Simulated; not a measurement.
Reactions of CH$_{8}$AlFSi$_{2}$, SMILES `F[CH2][Al]([SiH3])[SiH3]`.

Computed with an electronic-structure code on PBE0-D4/def2-TZVP structures; ΔE is electronic, products minus reactants. CBS: MP2 limit from def2 TZ/QZ plus the TZ coupled-cluster correction, frozen cores. This one scheme is used for every species. DFT in def2-TZVPP. def2 core potentials past Kr. For Br, Ga, Te outer-core shells are correlated without core-valence functions, which leaves a few kJ/mol of doubt a bond. Scalar relativity is left out up to krypton. One conformer a species, not always the lowest.

```json
{"reaction": "`F[CH2][Al]([SiH3])[SiH3]` + `O[SiH](Br)O[SiH3]` → `[SiH3]O[SiH](Br)O[SiH3]` + `F[CH2][AlH][SiH3]`", "PBE-D4 (eV)": "-0.69", "HF/CBS(def2) (eV)": "-1.29", "ωB97M-V (eV)": "-1.02", "ωB97X-V (eV)": "-0.98", "CCSD(T)/CBS(def2) (eV)": "-0.99"}
{"reaction": "`F[CH2][Al]([SiH3])[SiH3]` + `CN[SiH3]` → `CN([SiH3])[SiH3]` + `F[CH2][AlH][SiH3]`", "PBE-D4 (eV)": "-0.24", "HF/CBS(def2) (eV)": "-0.57", "ωB97M-V (eV)": "-0.51", "ωB97X-V (eV)": "-0.45", "CCSD(T)/CBS(def2) (eV)": "-0.47"}
{"reaction": "`F[CH2][Al]([SiH3])[SiH3]` + `CN(C)N` → `CN(C)N[SiH3]` + `F[CH2][AlH][SiH3]`", "PBE-D4 (eV)": "-0.03", "HF/CBS(def2) (eV)": "-0.35", "ωB97M-V (eV)": "-0.28", "ωB97X-V (eV)": "-0.23", "CCSD(T)/CBS(def2) (eV)": "-0.21"}
{"reaction": "`F[CH2][Al]([SiH3])[SiH3]` + `O=C[TeH]` → `O=C[Te][SiH3]` + `F[CH2][AlH][SiH3]`", "PBE-D4 (eV)": "-0.41", "HF/CBS(def2) (eV)": "-0.53", "ωB97M-V (eV)": "-0.53", "ωB97X-V (eV)": "-0.48", "CCSD(T)/CBS(def2) (eV)": "-0.53"}
{"reaction": "`F[CH2][Al]([SiH3])[SiH3]` + `[OH][GaH][SH]` → `[SiH3][O][GaH][SH]` + `F[CH2][AlH][SiH3]`", "PBE-D4 (eV)": "-0.68", "HF/CBS(def2) (eV)": "-1.28", "ωB97M-V (eV)": "-1.01", "ωB97X-V (eV)": "-0.96", "CCSD(T)/CBS(def2) (eV)": "-0.96"}
{"reaction": "`F[CH2][Al]([SiH3])[SiH3]` + `OC(F)(F)F` → `FC(F)(F)O[SiH3]` + `F[CH2][AlH][SiH3]`", "PBE-D4 (eV)": "-0.49", "HF/CBS(def2) (eV)": "-1.04", "ωB97M-V (eV)": "-0.82", "ωB97X-V (eV)": "-0.78", "CCSD(T)/CBS(def2) (eV)": "-0.77"}
```

Largest T1 diagnostic: 0.016, for `O=C[TeH]`.

Wall times of runs on species here (5 to 15 atoms): PBE-D4/def2-TZVPP single point (14 runs), 1.4 to 4.6 s each on 2 to 4 threads, plus one NVIDIA H100 GPU for one of the runs; PBE0-D4/def2-TZVP vibrational analysis (10 runs), 34 s to 3.4 min each on 2 to 4 threads, plus one NVIDIA H100 GPU for one of the runs. They ran on various AMD EPYC, Arm Neoverse and Intel Xeon processors (where recorded). Some hosts and some GPUs were shared, and the program was a development build.
